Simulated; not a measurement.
A set of 12 reactions (redistribution), with CCSD(T)/CBS values in kJ/mol:

| reaction | ΔE |
| --- | --- |
| `[SiH3]SS[SiH3]` + `C[CH2][Al]([OH])[F]` → `[OH][Al]([F])[SiH3]` + `CCSS[SiH3]` | 69.9 |
| `C[Se][AlH][BH]S` + `[CH3][GaH][CH3]` → `[CH3][GaH][Se]C` + `[CH3][AlH][BH]S` | 6.2 |
| `[AlH2][NH][SiH2][SiH3]` + `C[SiH2]BO` → `OB[SiH2][AlH2]` + `CN[SiH2][SiH3]` | 179.2 |
| `[OH][GeH]([OH])[Cl]` + `CO[SiH](C)[SiH3]` → `C[O][GeH]([OH])[Cl]` + `C[SiH](O)[SiH3]` | 2.0 |
| `BO[SiH2]S` + `BSCS` → `BSB` + `SCO[SiH2]S` | 102.5 |
| `FC([SiH3])[SiH2]Cl` + `C[S][Al]([CH3])[F]` → `F[SiH2]C(F)[SiH3]` + `C[S][Al]([CH3])[Cl]` | -20.0 |
| `[OH][Zr]([OH])([OH])[SH]` + `C[O][SnH2][OH]` → `C[O][Zr]([OH])([OH])[SH]` + `[OH][SnH2][OH]` | -19.8 |
| `C=[CH][Al]([F])[F]` + `C[SiH2][SnH2][F]` → `C[SiH2][Al]([F])[F]` + `C=[CH][SnH2][F]` | 44.5 |
| `C[O][SnH2][S]C` + `C[Se]B[SiH3]` → `C[O][SnH2][Se]C` + `CSB[SiH3]` | -27.5 |
| `C[SiH2]C[S][AlH2]` + `[CH3][GeH2][CH2]S` → `[CH3][GeH2][CH2][AlH2]` + `C[SiH2]CSS` | 51.0 |
| `O[Si]1(O[SiH3])CO1` + `BF` → `O[Si]1(F)CO1` + `BO[SiH3]` | -10.9 |
| `[OH][Hf]([OH])([OH])[F]` + `[CH3][Al]([SH])[Cl]` → `[OH][Hf]([OH])([F])[Cl]` + `[CH3][Al]([OH])[SH]` | -9.1 |

Computed with an electronic-structure code on PBE0-D4/def2-TZVP structures; ΔE is electronic, products minus reactants. CBS: MP2 limit from def2 TZ/QZ plus the TZ coupled-cluster correction, frozen cores. This one scheme is used for every species. DFT in def2-TZVPP. B3LYP here is the variant with VWN-RPA as its local correlation; programs differ in this. Elements past krypton have def2 core potentials. For Ga, Ge, Hf, Se, Sn, Zr outer-core shells are correlated without core-valence functions, which leaves a few kJ/mol of doubt a bond. Scalar relativity is left out up to krypton. One conformer a species, not always the lowest.

(1) Give the mean, mean absolute and largest difference (level minus CCSD(T)/CBS, kJ/mol) for: PBE-D4, B3LYP-D4, ωB97X-V, PBE0, B3LYP, HF/def2-TZVPP, MP2/def2-TZVPP, SCS-MP2/def2-TZVPP, CCSD/def2-TZVPP, HF/def2-QZVPP, MP2/def2-QZVPP, SCS-MP2/def2-QZVPP, MP2/CBS(def2), CCSD/CBS(def2). (An estimate is asked.)

The largest T1 diagnostic in the set is 0.017, for `[OH][Zr]([OH])([OH])[SH]` (customary mark 0.02).

CCSD(T)/CBS is a level of theory with its own doubt, and the functionals carry their triple-zeta basis error, so these figures describe this set and don't rank the functionals.

Answers

(1) The program gave:
```
             level  mean  mean absolute  largest
            PBE-D4  -5.0            6.2    -24.8
          B3LYP-D4  -1.6            3.0     -6.6
           ωB97X-V  -1.6            2.2     -6.7
              PBE0  -3.8            4.2    -19.8
             B3LYP  -2.3            3.5     -7.4
     HF/def2-TZVPP   0.1            4.2    -11.7
    MP2/def2-TZVPP   2.0            3.1     10.9
SCS-MP2/def2-TZVPP   1.3            2.6      7.8
   CCSD/def2-TZVPP  -0.2            1.7      4.5
     HF/def2-QZVPP   0.2            4.2    -10.9
    MP2/def2-QZVPP   2.5            3.0     12.3
SCS-MP2/def2-QZVPP   1.8            2.4      9.3
     MP2/CBS(def2)   2.7            3.1     12.6
    CCSD/CBS(def2)   0.4            0.8      1.4
```

Wall times of runs on species here (4 to 15 atoms): PBE-D4/def2-TZVPP single point (48 runs), 0.4 to 12 s each on 2 to 4 threads, plus one NVIDIA H100 GPU for 4 of the runs; B3LYP-D4/def2-TZVPP single point (48 runs), 0.45 to 19 s each on 2 to 4 threads, plus one NVIDIA H100 GPU for 4 of the runs; CCSD(T)/def2-QZVPP single point (2 runs), 4.8 to 8 s each on 2 threads, plus one NVIDIA H100 GPU for one of the runs; MP2/def2-QZVPP single point (46 runs), 3.6 to 70 s each on 2 to 4 threads, plus one NVIDIA H100 GPU for 6 of the runs; PBE0-D4/def2-TZVP relaxation (48 runs), 1.9 s to 3.4 min each on 2 to 4 threads, plus one NVIDIA H100 GPU for 6 of the runs; PBE0-D4/def2-TZVP vibrational analysis (31 runs), 2.1 s to 9.5 min each on 2 to 4 threads, plus one NVIDIA H100 GPU for one of the runs. They ran on various AMD EPYC, Arm Neoverse and Intel Xeon processors (where recorded). Some hosts and some GPUs were shared with other jobs. The program was a development build.
